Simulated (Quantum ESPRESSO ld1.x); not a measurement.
Input file for ld1.x (Quantum ESPRESSO 7.5):

```
 &input
    atom='U',
    iswitch=1,
    rel=1,
    lsd=1,
    dft='PZ',
    config='[Kr] 4d10 4f5 5s0 5p0',
    verbosity='high',
    prefix='ld1',
    max_out_wfc=37,
    file_charge='ld1.rho',
 /
```

Command: `OMP_NUM_THREADS=1 ld1.x < ld1.in > ld1.out`

Standard output:

```
     Program LD1 v.7.5 starts

     --------------------------- All-electron run ----------------------------

     scalar relativistic calculation

     atomic number is 92.00
     dft =PZ   lsd =1 sic =0 latt =0  beta=0.20 tr2=1.0E-14
     Exchange-correlation= PZ
                           (   1   1   0   0   0   0   0)
     mesh =2141 r(mesh) =  99.30654 a.u. xmin = -8.00 dx = 0.00800
     1 Ry =  13.60569312 eV, c = 137.03599908

     n l     nl                  e(Ry)          e(Ha)          e(eV)
     1 0     1S 1( 1.00)   -8650.644895171   -4325.322447586-117698.0197597
     2 0     2S 1( 1.00)   -1717.112846607    -858.556423304 -23362.5104485
     2 1     2P 1( 3.00)   -1446.921118703    -723.460559351 -19686.3647142
     3 0     3S 1( 1.00)    -523.707139333    -261.853569667  -7125.3986241
     3 1     3P 1( 3.00)    -448.546687825    -224.273343912  -6102.7885859
     4 0     4S 1( 1.00)    -214.051083274    -107.025541637  -2912.3133517
     4 1     4P 1( 3.00)    -187.974256925     -93.987128462  -2557.5200547
     3 2     3D 1( 5.00)    -384.024434462    -192.012217231  -5224.9186070
     4 2     4D 1( 5.00)    -162.832465146     -81.416232573  -2215.4485512
     4 3     4F 1( 5.00)    -138.179081313     -69.089540656  -1880.0221764
     5 0     5S 1( 0.00)    -113.883475194     -56.941737597  -1549.4636153
     5 1     5P 1( 0.00)    -103.013051449     -51.506525724  -1401.5639657
     1 0     1S 2( 1.00)   -8650.646313236   -4325.323156618-117698.0390534
     2 0     2S 2( 1.00)   -1717.076403872    -858.538201936 -23362.0146198
     2 1     2P 2( 3.00)   -1446.888759658    -723.444379829 -19685.9244470
     3 0     3S 2( 1.00)    -523.115635120    -261.557817560  -7117.3507993
     3 1     3P 2( 3.00)    -447.926920291    -223.963460145  -6094.3562190
     4 0     4S 2( 1.00)    -213.249452461    -106.624726230  -2901.4066088
     4 1     4P 2( 3.00)    -187.229709313     -93.614854656  -2547.3899684
     3 2     3D 2( 5.00)    -383.533247887    -191.766623943  -5218.2356732
     4 2     4D 2( 5.00)    -162.094498394     -81.047249197  -2205.4080021
     4 3     4F 2( 0.00)    -137.314934710     -68.657467355  -1868.2648629
     5 0     5S 2( 0.00)    -113.520909063     -56.760454531  -1544.5306518
     5 1     5P 2( 0.00)    -102.689874343     -51.344937171  -1397.1669171

     final scf error:  1.5E-15 reached in  42 iterations

     Etot =  -53941.646081 Ry,  -26970.823041 Ha, -733913.483130 eV
     Total magnetization:    5.00 Bohr mag.

     Ekin =   63837.723050 Ry,   31918.861525 Ha,  868556.469483 eV
     Encl = -130338.879814 Ry,  -65169.439907 Ha,-1773350.800746 eV
     Eh   =   13338.732887 Ry,    6669.366443 Ha,  181482.706306 eV
     Exc  =    -779.222203 Ry,    -389.611102 Ha,  -10601.858173 eV

     normalization and overlap integrals

     s(1S/1S) =  1.000000  <r> =   0.0136  <r2> =    0.0003  r(max) =   0.0081
     s(1S/2S) = -0.054190
     s(1S/3S) = -0.023766
     s(1S/4S) = -0.012665
     s(1S/5S) = -0.007717
     s(2S/2S) =  1.000000  <r> =   0.0573  <r2> =    0.0039  r(max) =   0.0481
     s(2S/3S) = -0.015657
     s(2S/4S) = -0.007919
     s(2S/5S) = -0.004754
     s(2P/2P) =  1.000000  <r> =   0.0534  <r2> =    0.0035  r(max) =   0.0413
     s(2P/3P) = -0.011805
     s(2P/4P) = -0.005779
     s(2P/5P) = -0.003487
     s(3S/3S) =  1.000000  <r> =   0.1473  <r2> =    0.0249  r(max) =   0.1362
     s(3S/4S) = -0.005898
     s(3S/5S) = -0.003368
     s(3P/3P) =  1.000000  <r> =   0.1514  <r2> =    0.0266  r(max) =   0.1395
     s(3P/4P) = -0.004921
     s(3P/5P) = -0.002815
     s(4S/4S) =  1.000000  <r> =   0.3072  <r2> =    0.1063  r(max) =   0.2983
     s(4S/5S) = -0.002590
     s(4P/4P) =  1.000000  <r> =   0.3258  <r2> =    0.1202  r(max) =   0.3154
     s(4P/5P) = -0.002250
     s(3D/3D) =  1.000000  <r> =   0.1375  <r2> =    0.0221  r(max) =   0.1133
     s(3D/4D) = -0.003691
     s(4D/4D) =  1.000000  <r> =   0.3289  <r2> =    0.1238  r(max) =   0.3129
     s(4F/4F) =  1.000000  <r> =   0.3078  <r2> =    0.1080  r(max) =   0.2624
     s(5S/5S) =  1.000000  <r> =   0.5531  <r2> =    0.3412  r(max) =   0.5611
     s(5P/5P) =  1.000000  <r> =   0.5878  <r2> =    0.3868  r(max) =   0.5982
     s(1S/1S) =  1.000000  <r> =   0.0136  <r2> =    0.0003  r(max) =   0.0081
     s(1S/2S) = -0.054192
     s(1S/3S) = -0.023786
     s(1S/4S) = -0.012641
     s(1S/5S) = -0.007695
     s(2S/2S) =  1.000000  <r> =   0.0573  <r2> =    0.0039  r(max) =   0.0481
     s(2S/3S) = -0.015670
     s(2S/4S) = -0.007903
     s(2S/5S) = -0.004741
     s(2P/2P) =  1.000000  <r> =   0.0534  <r2> =    0.0035  r(max) =   0.0413
     s(2P/3P) = -0.011816
     s(2P/4P) = -0.005764
     s(2P/5P) = -0.003477
     s(3S/3S) =  1.000000  <r> =   0.1472  <r2> =    0.0248  r(max) =   0.1362
     s(3S/4S) = -0.005893
     s(3S/5S) = -0.003363
     s(3P/3P) =  1.000000  <r> =   0.1512  <r2> =    0.0265  r(max) =   0.1395
     s(3P/4P) = -0.004915
     s(3P/5P) = -0.002812
     s(4S/4S) =  1.000000  <r> =   0.3076  <r2> =    0.1065  r(max) =   0.2983
     s(4S/5S) = -0.002579
     s(4P/4P) =  1.000000  <r> =   0.3263  <r2> =    0.1205  r(max) =   0.3154
     s(4P/5P) = -0.002239
     s(3D/3D) =  1.000000  <r> =   0.1374  <r2> =    0.0220  r(max) =   0.1133
     s(3D/4D) = -0.003684
     s(4D/4D) =  1.000000  <r> =   0.3295  <r2> =    0.1242  r(max) =   0.3129
     s(4F/4F) =  1.000000  <r> =   0.3086  <r2> =    0.1085  r(max) =   0.2624
     s(5S/5S) =  1.000000  <r> =   0.5542  <r2> =    0.3426  r(max) =   0.5611
     s(5P/5P) =  1.000000  <r> =   0.5891  <r2> =    0.3885  r(max) =   0.5982

     ------------------------ End of All-electron run ------------------------
```

Run on one thread of a shared host, so times are rough (Intel(R) Xeon(R) Processor @ 2.60GHz): 0.94 s of CPU time, 0.97 s wall, 42 iterations on 2141 mesh points.
